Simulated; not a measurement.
Bk VIII, configuration [Rn] 5f4. Method: scalar-relativistic Kohn-Sham, BLYP, spin-polarised, spherical densities, finite nucleus; open shells are filled with parallel spins first (spin-orbit coupling, left out, can overturn this in heavy ions); Fermi nuclear charge, rms radius 5.82 fm (estimated from 0.836 A^(1/3) + 0.57 fm); computed with a radial shooting solver on a logarithmic mesh with Libxc functionals.

Normalised radial functions P(r) = r R(r), r in bohr:

```
   r/bohr * 6s down (the largest magnitude, 1.07, reaches the edge; | marks zero)
0.0005973                             | *
0.0007966                             | *
 0.001063                             | *
 0.001417                             |  *
  0.00189                             |  *
 0.002521                             |  *
 0.003362                             |   *
 0.004485                             |   *
 0.005981                             |   *
 0.007978                             |  *
  0.01064                             | *
  0.01419                             *
  0.01893                          *  |
  0.02525                        *    |
  0.03367                       *     |
  0.04491                         *   |
  0.06038                             |*
  0.08053                             |     *
   0.1074                             |       *
   0.1433                             |*
   0.1911                     *       |
   0.2548                   *         |
   0.3399                             | *
   0.4533                             |              *
   0.6046                             |         *
   0.8064                 *           |
    1.076  *                          |
    1.435     *                       |
    1.913                  *          |
    2.552                          *  |
    3.404                             *
     4.54                             *
```

6s down: eigenvalue -146.41 eV, 5 radial nodes at r = 0.0139, 0.0581, 0.149, 0.327, 0.696 bohr, <r> = 1.24 bohr, 90 % of the charge inside 1.74 bohr.

The calculation behind this needed 0.34 s of wall time on one thread (processor not recorded).
